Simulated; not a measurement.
Gas-phase electronic energies from the program, PBE0-D4/def2-TZVP geometries. CBS: MP2 limit from def2 TZ/QZ plus the TZ coupled-cluster correction, frozen cores. DFT in def2-TZVPP. Elements past krypton have def2 core potentials. For Br, Hf outer-core shells are correlated without core-valence functions, which leaves a few kJ/mol of doubt a bond. Scalar relativity is left out up to krypton. One conformer a species, not always the lowest.

Reaction (redistribution): `BrB1CN1` + `[OH][Hf]([F])([F])[F]` → `OB1CN1` + `[F][Hf]([F])([F])[Br]`

```json
{"level": "RPA@PBE/def2-TZVPP", "ΔE (kJ/mol)": "-51.4"}
{"level": "MP2/def2-SVP", "ΔE (kJ/mol)": "-47.0"}
{"level": "HF/def2-TZVPP", "ΔE (kJ/mol)": "-71.3"}
{"level": "MP2/CBS(def2)", "ΔE (kJ/mol)": "-47.6"}
```

(1) What does CCSD(T)/CBS give? (Estimate.)

Largest T1 diagnostic among the species: 0.016.

Results:

(1) Computed: -51.8 kJ/mol. The listed levels differ from it by 0.4, 4.8, -19.5, 4.2 kJ/mol.

In def2-TZVPP, CCSD(T) changes the Hartree–Fock value by +18.2 kJ/mol (the triples alone add +1.0 kJ/mol) and MP2 changes it by +22.4 kJ/mol. From PBE to PBE0 (25 % exact exchange), in def2-TZVPP and without D4, ΔE moves by −3.3 kJ/mol.

CCSD(T)/CBS has its own doubt, a few kJ/mol and more with outer-core shells, so smaller differences from it don't rank the levels.

Wall-clock times of runs on species here (5 to 8 atoms): PBE0-D4/def2-TZVPP single point (4 runs), 1.2 to 3.1 s each; PBE0-D4/def2-TZVP vibrational analysis (4 runs), 41 s to 1.7 min each. They ran on 2 to 4 threads of various Arm Neoverse and Intel Xeon processors. The hosts were shared, so the times are rough. The program was a development build.
